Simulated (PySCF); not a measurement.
imidazole (C3H4N2), singlet, geometry from GFN2-xTB.

Input for PySCF:
```python
from pyscf import gto, scf, cc

mol = gto.M(
    atom='''
C    -0.879269   -0.763397    0.048585
C    -0.962022    0.564327   -0.254218
N     0.318058    1.038099   -0.184916
C     1.103340   -0.013495    0.152381
N     0.411577   -1.105822    0.298599
H    -1.662052   -1.492458    0.102696
H    -1.792416    1.191529   -0.504419
H     0.610086    1.986625   -0.353685
H     2.164639    0.063751    0.279140
''',
    basis='6-31g*',
    charge=0,
    spin=0,
    verbose=3,
)

mf = scf.RHF(mol)
mf.kernel()

mycc = cc.CCSD(mf)
mycc.kernel()
et = mycc.ccsd_t()
print('E(CCSD(T)) = %.10f' % (mycc.e_tot + et))
```

**Question.** What is the computed total energy (PySCF with CCSD(T)/6-31G*)?

**Answer.** -225.5714 Eh

**Question.** What is the computed coupled-cluster correlation energy (without the perturbative part) (CCSD(T)/6-31G*)?

**Answer.** -0.7301 Eh

**Question.** Give the T1 diagnostic at the level CCSD(T)/6-31G*.

**Answer.** 0.010

**Question.** Roughly what does it cost on one core?

**Answer.** roughly 24 core-seconds.
